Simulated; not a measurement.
He+, 1 electrons, occupied as 2s1 (not the ground configuration).

All-electron calculation, Dirac Kohn-Sham, LDA (Slater exchange, Perdew-Zunger correlation), spin-unpolarised, spherical densities, point nucleus. Program: a radial shooting solver on a logarithmic mesh with Libxc functionals.

Energy parts (eV):
| part | energy |
|---|---|
| total | -13.297 |
| kinetic | 12.927 |
| electron-nucleus | -26.536 |
| Hartree | 4.047 |
| exchange-correlation | -3.735 |

Orbitals (lengths in bohr, moments of r in powers of bohr; r(90%) holds 90 % of the orbital's charge):
orbital,occ.,eigenvalue (eV),r(90%)
2s1/2,1,-10.3712,4.60

The highest occupied level is 2s1/2 at -10.371 eV. The density falls to 0.001 e/bohr^3 at r = 3.98 bohr.

Run time: the run behind this took 0.02 s of wall time on one thread (processor not recorded).
